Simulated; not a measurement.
The program was given this input:
Input:
```yaml
crystal:
  periodic: [false, false, false]
  atoms:
    - {symbol: Si, position_ang: [-0.00166170, 0.08538378, 0.00495698]}
    - {symbol: H, position_ang: [-1.25761844, -0.62511866, 0.01233517]}
    - {symbol: H, position_ang: [1.28088231, -0.57025423, -0.08173290]}
basis:
  gaussian:
    orbitals: pcseg-2
magnetization: {spin_polarized: true, initial_magnetization: 2}
correlation: {method: mp2}
```

Question: What does this run give for the SCF-reference <S^2>, number of basis functions, MP2 correlation energy, total energy?

Answer: 
```
Property                         Result
-------------------------  ------------
SCF-reference <S^2>               2.007
number of basis functions            62
MP2 correlation energy       -0.0861 Eh
total energy               -290.1021 Eh
```
